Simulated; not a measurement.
Removal energies from the uranium ion U7+, [Hg] 6p5, by Delta-SCF beside the eigenvalue of the level emptied. All-electron calculation, non-relativistic Kohn-Sham, PBE, spin-polarised, spherical densities, point nucleus. Program: a radial shooting solver on a logarithmic mesh with Libxc functionals. Open shells are filled with parallel spins first.

\begin{tabular}{lrrr}
removed from & final configuration & Delta-SCF (eV) & -eigenvalue (eV) \\ \hline
6p & [Hg] 6p4 & 102.96 & 96.588 \\
6s & [Xe] 4f14 5d10 6s1 6p5 & 119.88 & 113.06 \\
5d & [Xe] 4f14 5d9 6s2 6p5 & 206.76 & 195.74 \\
5p & [Kr] 4d10 4f14 5s2 5p5 5d10 6s2 6p5 & 294.77 & 282.94 \\
\end{tabular}

Timing: 5 timed runs behind this took 0.17 s of wall time each, on one thread (processor not recorded).
